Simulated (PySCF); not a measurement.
Compound: CH7B3.
InChI=1S/CH7B3/c2-1(3)4/h1H,2-4H2

The closed-shell ground state was solved at several levels (PySCF, density fitting, gas phase, non-relativistic). The structure is a single PBE0-D3(BJ)/def2-SVP conformer in the gas phase; no vibrational or solvent corrections.

```
              level  basis functions  HOMO (eV)  LUMO (eV)  gap (eV)  dipole (D)
      PBE0/pcSseg-1              103      -9.17      -1.83      7.34        0.52
        B3LYP/pcJ-1              178      -8.98      -2.04      6.94        0.53
CAM-B3LYP/def2-SVPD              136     -10.57      -0.76      9.81        0.53
```

Problem. Estimate the row for HF/pcSseg-2, a basis of 242 functions; the other rows only guide the guess.

Solution. HOMO -12.22 eV, LUMO 1.42 eV, gap 13.64 eV, dipole 0.42 D.

Problem. Over all these levels, which gives the widest orbital gap and which the narrowest?

Solution. HF/pcSseg-2 (Hartree–Fock, all exact exchange) has the widest, 13.64 eV, and B3LYP/pcJ-1 (global hybrid, 20 % exact exchange) the narrowest, 6.94 eV. Functional and basis both differ between the two, so the spread mixes both effects. The HOMO need not be the same orbital at Hartree–Fock and at DFT levels.

Problem. How far do the dipole and the HOMO energy spread over the levels?

Solution. The dipole runs from 0.42 to 0.53 D (mean 0.50 D) and the HOMO from -12.22 to -8.98 eV.

Wall time of the runs with 11 atoms in the input: PBE0/pcSseg-1 NMR shielding, 5.5 s; HF/pcSseg-2 NMR shielding, 8.9 s; B3LYP/pcJ-1 indirect spin-spin coupling, 14 s; TDDFT CAM-B3LYP/def2-SVPD, 62 s. They ran on one thread of Arm Neoverse V2. The times give a sense of scale, and aren't a controlled comparison. The hosts were shared with other jobs, which can slow a run.
